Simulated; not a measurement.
A set of 12 reactions (atomization), with CCSD(T)/CBS values in kJ/mol:

```
                                                       reaction      ΔE
                       `C[SiH2]C(C)O` → 3 C• + 10 H• + O• + Si•  5526.9
         `[AlH2][SiH](Cl)[AsH2]` → Al• + As• + Cl• + 5 H• + Si•  2330.8
                            `CB(C)SS` → B• + 2 C• + 7 H• + 2 S•  4338.5
                         `[SeH]C1CCS1` → 3 C• + 6 H• + S• + Se•  4022.7
          `[CH2]1[SiH2][O][GeH2]1` → C• + Ge• + 6 H• + O• + Si•  3456.5
      `N[Si]1(F)[CH2][GeH2]1` → C• + F• + Ge• + 6 H• + N• + Si•  3832.0
     `[OH][Ge]([OH])([F])[SiH3]` → F• + Ge• + 5 H• + 2 O• + Si•  3404.4
                        `O[SiH2]O[SiH2]O` → 6 H• + 3 O• + 2 Si•  4149.4
                    `C[CH2][Al][Br]`• → Al• + Br• + 2 C• + 5 H•  3120.3
                    `OC([SiH3])[SiH3]` → C• + 8 H• + O• + 2 Si•  3885.2
                    `CNB[SiH2]C` → B• + 2 C• + 10 H• + N• + Si•  5431.8
`C[NH][Ge]([Cl])([NH]C)[NH]C` → 3 C• + Cl• + Ge• + 12 H• + 3 N•  7230.8
```

Isolated molecules relaxed with PBE0-D4/def2-TZVP; ΔE leaves out vibrations. CCSD(T)/CBS is the MP2 limit (def2-TZVPP, def2-QZVPP) plus CCSD(T) − MP2 in def2-TZVPP, frozen cores. This one scheme is used for every species, atoms too. For atomizations the MP2-based limit and the directly extrapolated one differ by several kJ/mol either way, and by 10 to 25 for some Ge, Se and Sn compounds, so smaller differences from it don't rank the levels. DFT in def2-TZVPP. B3LYP here is the variant with VWN-RPA as its local correlation; programs differ in this. HSE06 is defined as in plane-wave codes. No spin–orbit coupling; open shells (•) take unrestricted orbitals. Spin–orbit coupling would lower the free atoms: a little for Al, B, C, Cl, F, O, S, Si; clearly for Br, Ge, Se. Bonds to As, Br, Ge, Se are less sure, by a few kJ/mol each and by 10 to 20 or more in all where they break to atoms, as the def2 sets lack core-valence functions. Scalar relativity is left out up to krypton. Each species was taken in one conformer, which may not be the lowest. Close contacts that the SMILES don't draw, and that count in the energies: S···B 2.08 Å in `CB(C)SS`.

Task: Give the mean, mean absolute and largest difference (level minus CCSD(T)/CBS, kJ/mol) for: revPBE-D4, BLYP-D4, r2SCAN0-D4, CAM-B3LYP-D4, ωB97M-V, B2PLYP, BLYP, r2SCAN, PBE0, B3LYP, r2SCAN0, HSE06, HF/def2-SVP, MP2/def2-QZVPP. (An estimate is asked.)

Result: Computed: 
```json
{"level": "revPBE-D4", "mean": "-51.5", "mean absolute": "57.5", "largest": "-142.2"}
{"level": "BLYP-D4", "mean": "-32.5", "mean absolute": "32.5", "largest": "-65.5"}
{"level": "r2SCAN0-D4", "mean": "-56.9", "mean absolute": "56.9", "largest": "-125.1"}
{"level": "CAM-B3LYP-D4", "mean": "3.4", "mean absolute": "16.7", "largest": "52.1"}
{"level": "ωB97M-V", "mean": "0.1", "mean absolute": "16.4", "largest": "39.2"}
{"level": "B2PLYP", "mean": "-61.7", "mean absolute": "61.7", "largest": "-89.1"}
{"level": "BLYP", "mean": "-92.2", "mean absolute": "92.2", "largest": "-118.6"}
{"level": "r2SCAN", "mean": "-7.2", "mean absolute": "20.0", "largest": "-41.6"}
{"level": "PBE0", "mean": "-40.4", "mean absolute": "47.7", "largest": "-128.9"}
{"level": "B3LYP", "mean": "-60.2", "mean absolute": "60.2", "largest": "-90.0"}
{"level": "r2SCAN0", "mean": "-65.0", "mean absolute": "65.0", "largest": "-142.0"}
{"level": "HSE06", "mean": "-36.6", "mean absolute": "46.4", "largest": "-125.0"}
{"level": "HF/def2-SVP", "mean": "-1162.5", "mean absolute": "1162.5", "largest": "-2117.2"}
{"level": "MP2/def2-QZVPP", "mean": "2.2", "mean absolute": "22.3", "largest": "-46.8"}
```

The largest T1 diagnostic in the set is 0.018, for Al• (customary mark 0.045).

CCSD(T)/CBS is a level of theory with its own doubt, and the functionals carry their triple-zeta basis error, so these figures describe this set and don't rank the functionals.

Wall-clock times of runs on species here (9 to 20 atoms): revPBE-D4/def2-TZVPP single point (12 runs), 1.4 to 7 s each on 4 threads, plus one NVIDIA H100 GPU for one of the runs; PBE0-D4/def2-TZVPP single point (12 runs), 2.2 to 7.5 s each on 4 threads, plus one NVIDIA H100 GPU for one of the runs; B3LYP-D4/def2-TZVPP single point (12 runs), 3.3 to 10 s each on 4 threads, plus one NVIDIA H100 GPU for one of the runs; B97M-V/def2-TZVPP single point (12 runs), 5.5 to 14 s each on 4 threads, plus one NVIDIA H100 GPU for one of the runs; MP2/def2-QZVPP single point (12 runs), 16 to 45 s each on 4 threads, plus one NVIDIA H100 GPU for one of the runs; CCSD(T)/def2-TZVPP single point (12 runs), 54 s to 18 min each on 4 threads, plus one NVIDIA H100 GPU for one of the runs. They ran on various AMD EPYC, Arm Neoverse and Intel Xeon processors. The hosts and some GPUs were shared with other jobs. The program was a development build.
